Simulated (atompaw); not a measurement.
## Sm PAW (atompaw): all-electron and pseudo phase curves

```
Element                 : Sm (Z = 62)
Generator               : atompaw 4.2.0.5
Type                    : PAW
Functional              : PBE
Relativity              : non-relativistic
Frozen core             : [Kr]
Valence charge          : 26
Reference configuration : 4d10 4f6 5s2 5p6 5d0 6s0 6p0 (charge +2)
Partial waves           : 5s (bound): rc 1.65 bohr; 6s (bound, empty): rc 2.05 bohr; 5p (bound): rc 2.40 bohr; 6p (bound, empty): rc 2.40 bohr; 4d (bound): rc 0.85 bohr; 5d (bound, empty): rc 2.40 bohr; 4f (bound): rc 0.95 bohr; 4f channel at -0.85 Ry: rc 0.95 bohr
Local potential         : ultrasoft scheme with l = 4 at -0.5 Ry, radius 2.25 bohr
Core correction         : smooth core density matched at 1.80 bohr
Augmentation charge     : sinc compensation charge, radius 1.90 bohr; PAW radius 2.40 bohr; waves and projectors: custom polynom vanderbiltortho
```

The phase is arctan(r·u′/u) with u = r·R(r), unwrapped; energies in Ry, scanned from -13 to 5 Ry. A pole is an energy at which the radial function vanishes at the test radius. The pseudo phase is shifted by a multiple of π to meet the all-electron one at the reference energy, and phase errors are pseudo minus all-electron; the curves can meet again beyond the range given. Levels narrower than the energy grid can be missing from the lists of poles.

| channel | radius (bohr) | reference energy (Ry) | poles, all-electron | poles, pseudo | unbroken range about the reference energy with phases within 0.05 rad | phase error 1 Ry above the reference energy (rad) |
| --- | --- | --- | --- | --- | --- | --- |
| s | 2.40 | -0.95 | -3.31 | -3.31 | the whole range | -0.001 |
| p | 2.40 | -0.70 | -1.87 | -1.87 | below 2.1 | -0.000 |
| d | 2.40 | -1.03 | -10.58, 0.71 | -10.58, 0.66 | below 2.7 | -0.004 |
| f | 2.40 | -1.37 | -1.27, 4.24 | -1.27, 3.81 | below 1.2 | -0.000 |

Phases in the f channel:

| E (Ry) | all-electron | pseudo |
| --- | --- | --- |
| -13.00 | 1.454 | 1.454 |
| -12.04 | 1.450 | 1.450 |
| -11.08 | 1.444 | 1.444 |
| -10.12 | 1.438 | 1.438 |
| -9.16 | 1.432 | 1.431 |
| -8.20 | 1.423 | 1.423 |
| -7.24 | 1.414 | 1.414 |
| -6.28 | 1.402 | 1.401 |
| -5.32 | 1.386 | 1.386 |
| -4.36 | 1.365 | 1.365 |
| -3.40 | 1.335 | 1.335 |
| -2.44 | 1.279 | 1.279 |
| -1.48 | 0.530 | 0.530 |
| -0.52 | -1.909 | -1.909 |
| 0.44 | -2.210 | -2.213 |
| 1.40 | -3.460 | -3.518 |
| 2.36 | -4.395 | -4.432 |
| 3.32 | -4.614 | -4.649 |
| 4.28 | -4.715 | -4.766 |

Cost: the atompaw run behind this took 1.7 s of wall time on one thread (processor not recorded).
